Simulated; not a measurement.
`Br[SiH2]Br` + `O[SiH3]` → `[SiH3]O[SiH2]Br` + HBr at 700 K and 1 bar (ligand exchange at the Si–Br bond).

Calculated with an electronic-structure code (gas phase, PBE0-D4/def2-TZVP geometries, no zero-point term in ΔE). CBS: MP2 limit from def2 TZ/QZ plus the TZ coupled-cluster correction, frozen cores. For Br outer-core shells are correlated without core-valence functions, which leaves a few kJ/mol of doubt a bond. Scalar relativity is left out up to krypton. Each species was taken in one conformer, which may not be the lowest.

```tsv
species	CCSD(T)/CBS energy (Eh)	H − E (kJ/mol)	S (J/(mol·K))
`Br[SiH2]Br`	-5437.00625	97.1	376.7
`O[SiH3]`	-366.69042	144.6	321.7
`[SiH3]O[SiH2]Br`	-3229.78766	201.3	485.6
HBr	-2573.91920	36.5	223.7
```

H − E and S are ideal-gas, rigid-rotor, harmonic terms from PBE0-D4/def2-TZVP, for one conformer and one mirror image of each species. 1 Eh = 2625.50 kJ/mol, R = 8.31446 J/(mol·K).

By hand: ΔE, ΔH, ΔS and ΔG.

ΔE = (-3229.78766) + (-2573.91920) − (-5437.00625) − (-366.69042) = -0.01019 Eh = -26.8 kJ/mol. Δ(H − E) = 201.3 + 36.5 − 97.1 − 144.6 = -3.9, so ΔH = -30.7 kJ/mol. ΔS = 485.6 + 223.7 − 376.7 − 321.7 = 10.9 J/(mol·K). ΔG = -30.7 − 700 × (10.9)/1000 = -38.3 kJ/mol.

By hand: the equilibrium constant, and the temperature at which ΔG would vanish if ΔH and ΔS stayed fixed.

log₁₀ K = −ΔG/(RT ln 10) = 2.9. ΔH and −TΔS have one sign here, so there is no such temperature.

The number of gas molecules stays the same, so ΔS is small and ΔH decides. A doubt of 5 kJ/mol in ΔE shifts log₁₀ K by 0.4 here. Other conformers and mirror images would add mixing entropy, several J/(mol·K) or more a flexible species. Modes under 60 cm⁻¹, often nearly free rotors, make the harmonic entropy too high. These are equilibria of isolated gas molecules and say nothing of rates. Largest T1 diagnostic: 0.011 (customary marks: 0.02 for closed shells, 0.045 for open ones).

ΔS is within the doubt of such terms, so its sign, and with it that verdict, could turn.

Wall-clock times of runs on species here (2 to 9 atoms): PBE0-D4/def2-TZVP relaxation (4 runs), 2.5 to 25 s each on 2 to 4 threads, plus one NVIDIA H100 GPU for one of the runs; PBE0-D4/def2-TZVP vibrational analysis (4 runs), 3.5 to 53 s each on 2 to 4 threads, plus one NVIDIA H100 GPU for one of the runs. They ran on AMD EPYC 7R13 or Arm Neoverse V1 (where recorded). Some hosts and some GPUs were shared with other jobs. The program was a development build.
